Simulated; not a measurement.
Results of a calculation; reference values are marked as such.
Nb V, configuration [Kr] 4d1.

Level of theory: scalar-relativistic Kohn-Sham, r2SCAN, spin-polarised, spherical densities, finite nucleus; open shells are filled with parallel spins first (spin-orbit coupling, left out, can overturn this in heavy ions); meta-GGA in the generalised Kohn-Sham scheme; Fermi nuclear charge, rms radius 4.324 fm (a radial shooting solver on a logarithmic mesh with Libxc functionals).

Energy parts (hartree):
part                       energy
total                 -3817.14785
kinetic                3930.53545
electron-nucleus      -9132.54030
Hartree                1502.64300
exchange-correlation   -117.78600

Orbitals (lengths in bohr, moments of r in powers of bohr; <r^-3> diverges for s and p1/2):
| orbital | occ. | eigenvalue (hartree) | <r^4> | <r^-3> | <r> |
|---|---|---|---|---|---|
| 1s up | 1 | -694.4736 | 8.006e-06 | - | 0.03610 |
| 1s down | 1 | -694.4741 | 8.006e-06 | - | 0.03610 |
| 2s up | 1 | -99.07779 | 0.001493 | - | 0.1579 |
| 2s down | 1 | -99.07051 | 0.001492 | - | 0.1579 |
| 2p up | 3 | -88.56187 | 0.001073 | 2347 | 0.1377 |
| 2p down | 3 | -88.55672 | 0.001073 | 2347 | 0.1377 |
| 3s up | 1 | -18.16056 | 0.07784 | - | 0.4420 |
| 3s down | 1 | -18.15803 | 0.07783 | - | 0.4420 |
| 3p up | 3 | -14.68853 | 0.08705 | 385.3 | 0.4449 |
| 3p down | 3 | -14.68524 | 0.08700 | 385.2 | 0.4449 |
| 3d up | 5 | -9.03435 | 0.09976 | 50.49 | 0.4326 |
| 3d down | 5 | -9.02817 | 0.09955 | 50.47 | 0.4326 |
| 4s up | 1 | -3.87899 | 3.204 | - | 1.141 |
| 4s down | 1 | -3.84293 | 3.174 | - | 1.138 |
| 4p up | 3 | -2.94671 | 4.871 | 55.47 | 1.254 |
| 4p down | 3 | -2.90518 | 4.792 | 56.23 | 1.248 |
| 4d up | 1 | -1.59926 | 14.36 | 4.851 | 1.596 |
| 4d down | 0 | -1.54091 | 13.82 | 5.032 | 1.576 |
| 5s up | 0 | -1.25123 | 83.24 | - | 2.621 |
| 5s down | 0 | -1.17496 | 90.82 | - | 2.658 |
| 5p up | 0 | -1.00551 | 142.7 | 10.97 | 2.998 |

The highest occupied level is 4d up at -43.518 eV. Spin moment in Bohr magnetons: 1. The electron density at the nucleus is 8.402e+04 e/bohr^3 (large components only). Summed over all electrons, <r^2> = 20.84 bohr^2, which gives a Langevin (diamagnetic) susceptibility term of -16.5 x 10^-6 cm^3/mol. The spin density at the nucleus is -1.239 e/bohr^3 (1s 0.013, 2s -0.368, 3s 0.287, 4s -1.171). For comparison, the ionisation energy in NIST's Atomic Spectra Database is 50.573 eV (measured). In exact Kohn-Sham theory the highest level is minus the ionisation energy, but local and semilocal functionals leave it too shallow, through self-interaction and a potential that decays too fast; potentials with the right tail come closer.

Cost: the calculation behind this took 0.25 s (wall time) on one thread of Arm Neoverse N1. The host was shared with other jobs, which can slow a run.
